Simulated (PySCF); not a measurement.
PySCF job for Ge(H)3(OH) (GeH4O), SMILES [OH][GeH3], r2SCAN/def2-TZVPD. Coordinates come from a PBE0-D3(BJ)/def2-TZVP optimisation.

```python
import numpy as np
from pyscf import gto, scf, dft, lo
from pyscf.data import radii
from pyscf.prop.polarizability import rks as pol

mol = gto.M(
    atom='''
    Ge   -0.00345452    0.34113771    0.00000000
    O     0.11358339   -1.43805217   -0.00000000
    H    -0.75206838    0.81810386    1.25964410
    H     1.45180535    0.81599424   -0.00000002
    H    -0.75206842    0.81810387   -1.25964409
    H    -0.74579096   -1.86419126    0.00000000
    ''',
    basis='def2-TZVPD',
    charge=0,
    spin=0,
    symmetry=True,
    max_memory=1600,
    verbose=4,
)
mf = dft.RKS(mol, xc='r2scan').density_fit(auxbasis='def2-universal-jkfit')
mf.grids.level = 4
mf.conv_tol = 1e-10
mf.max_cycle = 100
mf.kernel()
mf.analyze()

dm = mf.make_rdm1()
dma, dmb = (dm[0], dm[1]) if dm.ndim == 3 else (dm / 2, dm / 2)
S, Zs, sl = mol.intor('int1e_ovlp'), mol.atom_charges(), mol.aoslice_by_atom()[:, 2:]
def atom_sum(d, blocks=sl):
    return np.array([d[p0:p1].sum() for p0, p1 in blocks])
pop = {'Mulliken': (atom_sum(np.diag(dma @ S)), atom_sum(np.diag(dmb @ S)))}
for name, c in (('lowdin', lo.orth_ao(mol, 'lowdin', pre_orth_ao=None)), ('meta_lowdin', lo.orth_ao(mol, 'meta_lowdin'))):
    c = S @ c
    pop[name] = (atom_sum(np.diag(c.T @ dma @ c)), atom_sum(np.diag(c.T @ dmb @ c)))
orbo = mf.mo_coeff[:, mf.mo_occ > 0]
c = S @ lo.vec_lowdin(lo.iao.iao(mol, orbo), S)
ref = lo.iao.reference_mol(mol).aoslice_by_atom()[:, 2:]
pop['IAO'] = (atom_sum(np.diag(c.T @ dma @ c), ref), atom_sum(np.diag(c.T @ dmb @ c), ref))
for name, (a, b) in pop.items():
    print(name, 'charges', (Zs - a - b).round(4), 'spin', (a - b).round(4))
PS, RS = (dma + dmb) @ S, (dma - dmb) @ S
mayer = np.array([[(PS[a:b, c:d] * PS[c:d, a:b].T + RS[a:b, c:d] * RS[c:d, a:b].T).sum() for c, d in sl] for a, b in sl])
c = S @ lo.orth_ao(mol, 'lowdin', pre_orth_ao=None)
wa, wb = c.T @ dma @ c, c.T @ dmb @ c
wiberg = np.array([[2 * (wa[a:b, e:f]**2 + wb[a:b, e:f]**2).sum() for e, f in sl] for a, b in sl])
for i in range(mol.natm):
    for j in range(i):
        if max(mayer[i, j], wiberg[i, j]) > 0.1:
            print(f'bond order {mol.atom_symbol(j)}{j + 1}-{mol.atom_symbol(i)}{i + 1}: Mayer {mayer[i, j]:.3f}, Wiberg (Lowdin) {wiberg[i, j]:.3f}')
# multipoles about the centre of nuclear charge
Zn = np.array([gto.charge(mol.atom_pure_symbol(i)) for i in range(mol.natm)])
O = Zn @ mol.atom_coords() / Zn.sum()
R = mol.atom_coords() - O
with mol.with_common_orig(O):
    r, rr = mol.intor('int1e_r'), mol.intor('int1e_rr').reshape(3, 3, mol.nao, mol.nao)
dip = (Zs @ R - np.einsum('xij,ij->x', r, dma + dmb)) * 2.541746473
q2 = np.einsum('a,ax,ay->xy', Zs, R, R) - np.einsum('xyij,ij->xy', rr, dma + dmb)
quad = (1.5 * q2 - 0.5 * np.trace(q2) * np.eye(3)) * 1.3450342
print('dipole / D', dip.round(4), 'traceless quadrupole (Buckingham) / D A', quad.round(4))
# charges fitted to the electrostatic potential on shells of 1.4 to 2.0 van der Waals radii
rv = radii.VDW[Zn]
leb = dft.LebedevGrid.MakeAngularGrid(50)[:, :3]
pts = np.vstack([p for s in (1.4, 1.6, 1.8, 2.0) for i in range(mol.natm) for p in [mol.atom_coord(i) + s * rv[i] * leb]
                 for p in [p[(np.linalg.norm(p[:, None] - mol.atom_coords(), axis=2) >= s * rv - 1e-6).all(1)]]])
A = 1 / np.linalg.norm(pts[:, None] - mol.atom_coords(), axis=2)
V = A @ Zs - np.hstack([np.einsum('gij,ij->g', mol.intor('int1e_grids', grids=p), dma + dmb) for p in np.array_split(pts, 40)])
n = mol.natm
esp = np.linalg.solve(np.block([[A.T @ A, np.ones((n, 1))], [np.ones((1, n)), np.zeros((1, 1))]]), np.r_[A.T @ V, mol.charge])[:n]
print('ESP charges', esp.round(4))
p = pol.Polarizability(mf)
p.max_cycle_cphf = 60
try:
    alpha = p.polarizability()
except RuntimeError as err:
    print('polarisability failed:', err)
```

Program output:

```
[...]
MO #14 (A' #11), energy= -1.12987404038304 occ= 2
MO #15 (A" #4), energy= -1.12976293345354 occ= 2
MO #16 (A' #12), energy= -0.943987591623006 occ= 2
MO #17 (A' #13), energy= -0.537217673844658 occ= 2
MO #18 (A' #14), energy= -0.434182788982255 occ= 2
MO #19 (A" #5), energy= -0.340998344814997 occ= 2
MO #20 (A' #15), energy= -0.339173209776525 occ= 2
MO #21 (A' #16), energy= -0.302872724911146 occ= 2
MO #22 (A" #6), energy= -0.266333567263604 occ= 2
MO #23 (A' #17), energy= -0.0206931588071179 occ= 0
MO #24 (A' #18), energy= 0.0155016502844782 occ= 0
MO #25 (A' #19), energy= 0.0411828923725276 occ= 0
MO #26 (A" #7), energy= 0.0479082783946776 occ= 0
MO #27 (A' #20), energy= 0.0515486306218731 occ= 0
MO #28 (A' #21), energy= 0.088405065963836 occ= 0
MO #29 (A" #8), energy= 0.0944704736490785 occ= 0
MO #30 (A' #22), energy= 0.115420325189663 occ= 0
MO #31 (A" #9), energy= 0.120729646685368 occ= 0
MO #32 (A' #23), energy= 0.12869970898449 occ= 0
MO #33 (A' #24), energy= 0.156180750845588 occ= 0
MO #34 (A' #25), energy= 0.170277641565866 occ= 0
MO #35 (A" #10), energy= 0.198484123733279 occ= 0
MO #36 (A' #26), energy= 0.201871552876434 occ= 0
MO #37 (A' #27), energy= 0.205182349576097 occ= 0
MO #38 (A" #11), energy= 0.206779541930622 occ= 0
MO #39 (A' #28), energy= 0.244177785567894 occ= 0
MO #40 (A" #12), energy= 0.256569812517229 occ= 0
MO #41 (A" #13), energy= 0.271026040359592 occ= 0
MO #42 (A' #29), energy= 0.276436570446406 occ= 0
MO #43 (A' #30), energy= 0.290668144229941 occ= 0
MO #44 (A" #14), energy= 0.302208205370247 occ= 0
MO #45 (A' #31), energy= 0.327630042716486 occ= 0
MO #46 (A' #32), energy= 0.332942463679944 occ= 0
MO #47 (A' #33), energy= 0.346127509361727 occ= 0
MO #48 (A" #15), energy= 0.350443541288321 occ= 0
MO #49 (A' #34), energy= 0.375329344245609 occ= 0
MO #50 (A' #35), energy= 0.434839081596124 occ= 0
MO #51 (A' #36), energy= 0.453630183596267 occ= 0
MO #52 (A" #16), energy= 0.472875826704582 occ= 0
MO #53 (A' #37), energy= 0.476158841382316 occ= 0
MO #54 (A" #17), energy= 0.497545742808932 occ= 0
MO #55 (A' #38), energy= 0.500539461383068 occ= 0
MO #56 (A" #18), energy= 0.518537181205402 occ= 0
MO #57 (A' #39), energy= 0.540428845475726 occ= 0
MO #58 (A" #19), energy= 0.544771380533353 occ= 0
MO #59 (A' #40), energy= 0.557083190057957 occ= 0
MO #60 (A' #41), energy= 0.572871522710126 occ= 0
MO #61 (A" #20), energy= 0.593453935704273 occ= 0
MO #62 (A' #42), energy= 0.621563864359644 occ= 0
MO #63 (A' #43), energy= 0.666843631464779 occ= 0
MO #64 (A" #21), energy= 0.694341186904651 occ= 0
MO #65 (A' #44), energy= 0.711484204388434 occ= 0
MO #66 (A' #45), energy= 0.759215494159889 occ= 0
MO #67 (A' #46), energy= 0.814824360390297 occ= 0
MO #68 (A" #22), energy= 0.820467822340448 occ= 0
MO #69 (A' #47), energy= 0.873025151217526 occ= 0
MO #70 (A' #48), energy= 0.95636460507653 occ= 0
MO #71 (A" #23), energy= 0.998408704602602 occ= 0
MO #72 (A" #24), energy= 1.07099234361042 occ= 0
MO #73 (A' #49), energy= 1.10309953038895 occ= 0
MO #74 (A' #50), energy= 1.12300009948387 occ= 0
MO #75 (A" #25), energy= 1.12544289287899 occ= 0
MO #76 (A' #51), energy= 1.1430262556796 occ= 0
MO #77 (A' #52), energy= 1.15898411540695 occ= 0
MO #78 (A" #26), energy= 1.21122182918794 occ= 0
MO #79 (A' #53), energy= 1.22136364551814 occ= 0
MO #80 (A' #54), energy= 1.24354063460509 occ= 0
MO #81 (A" #27), energy= 1.30074589961415 occ= 0
MO #82 (A' #55), energy= 1.35968491630505 occ= 0
MO #83 (A' #56), energy= 1.43026759522002 occ= 0
MO #84 (A" #28), energy= 1.62472254330271 occ= 0
MO #85 (A' #57), energy= 1.71590347413429 occ= 0
MO #86 (A' #58), energy= 1.82008279865424 occ= 0
MO #87 (A" #29), energy= 1.84643225093647 occ= 0
MO #88 (A' #59), energy= 1.85439102048242 occ= 0
MO #89 (A" #30), energy= 1.91694241229558 occ= 0
MO #90 (A' #60), energy= 1.9468205724191 occ= 0
MO #91 (A" #31), energy= 1.99459126649143 occ= 0
MO #92 (A' #61), energy= 2.01387777771655 occ= 0
MO #93 (A" #32), energy= 2.06028127753205 occ= 0
MO #94 (A' #62), energy= 2.1326125723802 occ= 0
MO #95 (A" #33), energy= 2.26922004777313 occ= 0
MO #96 (A' #63), energy= 2.37804904203071 occ= 0
MO #97 (A' #64), energy= 2.50640122360648 occ= 0
MO #98 (A" #34), energy= 2.51882733239244 occ= 0
MO #99 (A' #65), energy= 2.53941975493945 occ= 0
MO #100 (A' #66), energy= 2.64879294279572 occ= 0
MO #101 (A' #67), energy= 2.70633741655273 occ= 0
MO #102 (A" #35), energy= 2.79112378969459 occ= 0
MO #103 (A" #36), energy= 2.84614952350684 occ= 0
MO #104 (A' #68), energy= 2.84717803224722 occ= 0
MO #105 (A' #69), energy= 2.86917113264747 occ= 0
MO #106 (A' #70), energy= 2.90492505958928 occ= 0
MO #107 (A' #71), energy= 2.96380543267037 occ= 0
MO #108 (A" #37), energy= 2.98425389735175 occ= 0
MO #109 (A" #38), energy= 3.03707931431824 occ= 0
MO #110 (A' #72), energy= 3.07396470354303 occ= 0
MO #111 (A' #73), energy= 3.13189839360804 occ= 0
MO #112 (A' #74), energy= 3.55302832448927 occ= 0
MO #113 (A' #75), energy= 3.97600928075779 occ= 0
MO #114 (A" #39), energy= 4.40995048715062 occ= 0
MO #115 (A' #76), energy= 4.4316957425349 occ= 0
MO #116 (A' #77), energy= 4.81412347230977 occ= 0
MO #117 (A" #40), energy= 5.22851157754602 occ= 0
MO #118 (A' #78), energy= 5.29338800335025 occ= 0
MO #119 (A' #79), energy= 5.31892474002804 occ= 0
MO #120 (A" #41), energy= 5.42475665036418 occ= 0
MO #121 (A" #42), energy= 5.53946861261739 occ= 0
MO #122 (A' #80), energy= 5.59515190522541 occ= 0
MO #123 (A' #81), energy= 5.89277950309771 occ= 0
MO #124 (A' #82), energy= 6.35387910579549 occ= 0
MO #125 (A" #43), energy= 6.5515876906452 occ= 0
MO #126 (A' #83), energy= 6.64866823435228 occ= 0
MO #127 (A" #44), energy= 6.66222478056931 occ= 0
MO #128 (A' #84), energy= 7.0791370677678 occ= 0
MO #129 (A' #85), energy= 7.23031003049249 occ= 0
MO #130 (A' #86), energy= 43.8263943693614 occ= 0
 ** Mulliken pop on meta-lowdin orthogonal AOs  **
 ** Mulliken pop  **
pop of  0 Ge 1s           1.99998
pop of  0 Ge 2s           1.99969
pop of  0 Ge 3s           1.99905
pop of  0 Ge 4s           1.12166
pop of  0 Ge 5s           0.00454
pop of  0 Ge 6s           0.00101
pop of  0 Ge 7s           0.00040
pop of  0 Ge 2px          1.99995
pop of  0 Ge 2py          1.99995
pop of  0 Ge 2pz          1.99995
pop of  0 Ge 3px          1.99985
pop of  0 Ge 3py          1.99981
pop of  0 Ge 3pz          1.99985
pop of  0 Ge 4px          0.86499
pop of  0 Ge 4py          0.48573
pop of  0 Ge 4pz          0.85748
pop of  0 Ge 5px          0.00879
pop of  0 Ge 5py          0.00790
pop of  0 Ge 5pz          0.00838
pop of  0 Ge 6px          0.00021
pop of  0 Ge 6py          0.00016
pop of  0 Ge 6pz          0.00021
pop of  0 Ge 3dxy         1.99922
pop of  0 Ge 3dyz         1.99934
pop of  0 Ge 3dz^2        1.99884
pop of  0 Ge 3dxz         1.99888
pop of  0 Ge 3dx2-y2      1.99867
pop of  0 Ge 4dxy         0.00390
pop of  0 Ge 4dyz         0.00649
pop of  0 Ge 4dz^2        0.00218
pop of  0 Ge 4dxz         0.00243
pop of  0 Ge 4dx2-y2      0.00331
pop of  0 Ge 5dxy         0.00169
pop of  0 Ge 5dyz         0.00318
pop of  0 Ge 5dz^2        0.00042
pop of  0 Ge 5dxz         0.00072
pop of  0 Ge 5dx2-y2      0.00090
pop of  0 Ge 6dxy         0.00036
pop of  0 Ge 6dyz         0.00008
pop of  0 Ge 6dz^2        0.00034
pop of  0 Ge 6dxz         0.00027
pop of  0 Ge 6dx2-y2      0.00033
pop of  0 Ge 7dxy         0.00018
pop of  0 Ge 7dyz         0.00015
pop of  0 Ge 7dz^2        0.00014
pop of  0 Ge 7dxz         0.00008
pop of  0 Ge 7dx2-y2      0.00029
pop of  0 Ge 4f-3         0.00064
pop of  0 Ge 4f-2         0.00003
pop of  0 Ge 4f-1         0.00058
pop of  0 Ge 4f+0         0.00027
pop of  0 Ge 4f+1         0.00081
pop of  0 Ge 4f+2         0.00040
pop of  0 Ge 4f+3         0.00047
pop of  1 O 1s            1.99995
pop of  1 O 2s            1.67819
pop of  1 O 3s            0.00347
pop of  1 O 4s            0.00113
pop of  1 O 5s            0.00033
pop of  1 O 6s            0.00005
pop of  1 O 2px           1.57952
pop of  1 O 2py           1.52391
pop of  1 O 2pz           1.91382
pop of  1 O 3px           0.00409
pop of  1 O 3py           0.00354
pop of  1 O 3pz           0.00674
pop of  1 O 4px           0.00111
pop of  1 O 4py           0.00057
pop of  1 O 4pz           0.00089
pop of  1 O 5px           0.00046
pop of  1 O 5py           0.00038
pop of  1 O 5pz           0.00080
pop of  1 O 3dxy          0.00211
pop of  1 O 3dyz          0.00061
pop of  1 O 3dz^2         0.00268
pop of  1 O 3dxz          0.00197
pop of  1 O 3dx2-y2       0.00372
pop of  1 O 4dxy          0.00033
pop of  1 O 4dyz          0.00011
pop of  1 O 4dz^2         0.00064
pop of  1 O 4dxz          0.00049
pop of  1 O 4dx2-y2       0.00046
pop of  1 O 5dxy          0.00042
pop of  1 O 5dyz          0.00013
pop of  1 O 5dz^2         0.00023
pop of  1 O 5dxz          0.00015
pop of  1 O 5dx2-y2       0.00011
pop of  1 O 4f-3          0.00035
pop of  1 O 4f-2          0.00003
pop of  1 O 4f-1          0.00012
pop of  1 O 4f+0          0.00012
pop of  1 O 4f+1          0.00022
pop of  1 O 4f+2          0.00000
pop of  1 O 4f+3          0.00003
pop of  2 H 1s            1.07074
pop of  2 H 2s            0.00354
pop of  2 H 3s            0.00081
pop of  2 H 2px           0.00069
pop of  2 H 2py           0.00059
pop of  2 H 2pz           0.00168
pop of  2 H 3px           0.00082
pop of  2 H 3py           0.00081
pop of  2 H 3pz           0.00056
pop of  3 H 1s            1.04850
pop of  3 H 2s            0.00381
pop of  3 H 3s            0.00036
pop of  3 H 2px           0.00216
pop of  3 H 2py           0.00047
pop of  3 H 2pz           0.00026
pop of  3 H 3px           0.00037
pop of  3 H 3py           0.00100
pop of  3 H 3pz           0.00095
pop of  4 H 1s            1.07074
pop of  4 H 2s            0.00354
pop of  4 H 3s            0.00081
pop of  4 H 2px           0.00069
pop of  4 H 2py           0.00059
pop of  4 H 2pz           0.00168
pop of  4 H 3px           0.00082
pop of  4 H 3py           0.00081
pop of  4 H 3pz           0.00056
pop of  5 H 1s            0.64078
pop of  5 H 2s            0.00672
pop of  5 H 3s            0.00531
pop of  5 H 2px           0.00173
pop of  5 H 2py           0.00192
pop of  5 H 2pz           0.00384
pop of  5 H 3px           0.00066
pop of  5 H 3py           0.00096
pop of  5 H 3pz           0.00063
 [note: PySCF takes these on meta-Lowdin orbitals]
 ** Mulliken atomic charges  **
charge of    0Ge =      0.61488
charge of    1O =     -0.73399
charge of    2H =     -0.08023
charge of    3H =     -0.05788
charge of    4H =     -0.08023
charge of    5H =      0.33746
Dipole moment(X, Y, Z, Debye): -1.25766,  0.65361, -0.00000
Mulliken charges [ 2.547e-01 -5.655e-01  3.000e-04  8.000e-03  3.000e-04  3.023e-01] spin [0. 0. 0. 0. 0. 0.]
lowdin charges [ 0.7263 -0.4159 -0.1083 -0.099  -0.1083  0.0052] spin [0. 0. 0. 0. 0. 0.]
meta_lowdin charges [ 0.6149 -0.734  -0.0802 -0.0579 -0.0802  0.3375] spin [0. 0. 0. 0. 0. 0.]
IAO charges [ 0.7221 -0.7763 -0.1106 -0.0863 -0.1106  0.3617] spin [0. 0. 0. 0. 0. 0.]
bond order Ge1-O2: Mayer 0.970, Wiberg (Lowdin) 1.654
bond order Ge1-H3: Mayer 0.890, Wiberg (Lowdin) 0.898
bond order O2-H3: Mayer 0.033, Wiberg (Lowdin) 0.171
bond order Ge1-H4: Mayer 0.919, Wiberg (Lowdin) 0.894
bond order O2-H4: Mayer 0.016, Wiberg (Lowdin) 0.176
bond order H3-H4: Mayer 0.017, Wiberg (Lowdin) 0.121
bond order Ge1-H5: Mayer 0.890, Wiberg (Lowdin) 0.898
bond order O2-H5: Mayer 0.033, Wiberg (Lowdin) 0.171
bond order H3-H5: Mayer 0.015, Wiberg (Lowdin) 0.124
bond order H4-H5: Mayer 0.017, Wiberg (Lowdin) 0.121
bond order Ge1-H6: Mayer 0.003, Wiberg (Lowdin) 0.166
bond order O2-H6: Mayer 0.925, Wiberg (Lowdin) 1.309
dipole / D [-1.2577  0.6536 -0.    ] traceless quadrupole (Buckingham) / D A [[ 1.4007  4.8941  0.    ]
 [ 4.8941 -0.1956 -0.    ]
 [ 0.     -0.     -1.2051]]
ESP charges [ 0.384  -0.6089 -0.073  -0.0159 -0.073   0.3868]
Isotropic polarizability 37.8004620671
Polarizability anisotropy 1.73602498969
```

The run converged.

Cost: very roughly 100 core-seconds.
